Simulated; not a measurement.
Consider the ligand exchange at the Si–C bond: `[SiH3][CH]1[AlH][SiH2]1` + `NC(=O)S` → `O=C(S)N[SiH3]` + `[CH2]1[AlH][SiH2]1`.

Program: an electronic-structure code. Geometries: PBE0-D4/def2-TZVP. ΔE: electronic, gas phase. CBS: MP2 limit from def2 TZ/QZ plus the TZ coupled-cluster correction, frozen cores. DFT in def2-TZVPP. One conformer a species, not always the lowest. Close contacts that the SMILES don't draw, and that count in the energies: H···Al 1.90 Å in `[SiH3][CH]1[AlH][SiH2]1`.

`[SiH3][CH]1[AlH][SiH2]1`:

```xyz
11

Si    0.508   -0.179    1.370
C     0.530    0.676   -0.226
Al    0.099   -1.164   -0.976
Si   -1.170    0.781   -1.044
H    -0.448    0.156    2.459
H     1.828   -0.543    1.940
H    -0.125   -1.548    0.873
H     1.305    1.422   -0.386
H     0.899   -2.422   -1.489
H    -1.102    1.577   -2.298
H    -2.324    1.243   -0.222
```

`NC(=O)S`:

Cartesian coordinates in Å:
```
N 0.749 -0.305 0.415
C -0.145 0.666 0.100
O -0.048 1.814 0.442
S -1.572 0.163 -0.863
H 0.764 -1.183 -0.070
H 1.600 0.006 0.854
H -1.348 -1.161 -0.879
```

`O=C(S)N[SiH3]`:

Cartesian coordinates in Å:
```
O -0.812 1.693 -0.248
C -0.837 0.714 0.459
S -1.996 0.658 1.815
N -0.011 -0.344 0.252
Si 1.114 -0.243 -1.099
H -1.680 -0.557 2.294
H -0.065 -1.139 0.865
H 0.388 -0.130 -2.383
H 1.844 -1.535 -1.035
H 2.055 0.884 -0.919
```

`[CH2]1[AlH][SiH2]1`:

Z-matrix (Å, degrees):
```
C
Si 1 1.924
Al 1 1.951 2 73.8
H 1 1.089 2 119.6 3 126.4
H 1 1.098 2 111.0 3 -105.5
H 2 1.489 1 112.6 3 -109.3
H 2 1.489 1 117.3 3 122.4
H 3 1.581 1 142.0 2 178.7
```

```json
{"species": "`[SiH3][CH]1[AlH][SiH2]1`", "PBE0 energy (Eh)": "-863.31357"}
{"species": "`NC(=O)S`", "PBE0 energy (Eh)": "-567.85500"}
{"species": "`O=C(S)N[SiH3]`", "PBE0 energy (Eh)": "-858.45024"}
{"species": "`[CH2]1[AlH][SiH2]1`", "PBE0 energy (Eh)": "-572.71370"}
```

Question: Work out ΔE.

Answer: ΔE = (-858.45024) + (-572.71370) − (-863.31357) − (-567.85500) = 0.00463 Eh = +12.2 kJ/mol. CCSD(T)/CBS gives +0.9 kJ/mol.

Largest T1 diagnostic among the species: 0.015.

In def2-TZVPP, CCSD(T) changes the Hartree–Fock value by +28.9 kJ/mol (the triples alone add +5.0 kJ/mol) and MP2 changes it by +32.8 kJ/mol. The D4 term adds +4.6 kJ/mol with B3LYP and +2.3 kJ/mol with PBE0; it sums over pairs of atoms, weighted by their polarisabilities, and B3LYP, whose exchange is more repulsive, gets the larger term.

B3LYP here is the variant with VWN-RPA as its local correlation; programs differ in this.

Wall-clock times of runs on species here (7 to 11 atoms): PBE0-D4/def2-TZVPP single point (4 runs), 2.1 to 6.5 s each on 2 to 4 threads; PBE0-D4/def2-TZVP relaxation (4 runs), 20 to 49 s each on 2 to 4 threads; PBE0-D4/def2-TZVP vibrational analysis (3 runs), 62 s to 4.3 min each on 2 threads; CCSD(T)/def2-TZVPP single point (4 runs), 21 s to 11 min each on 2 to 4 threads. They ran on Arm Neoverse V1 or Arm Neoverse V2. The hosts were shared, and the program was a development build.
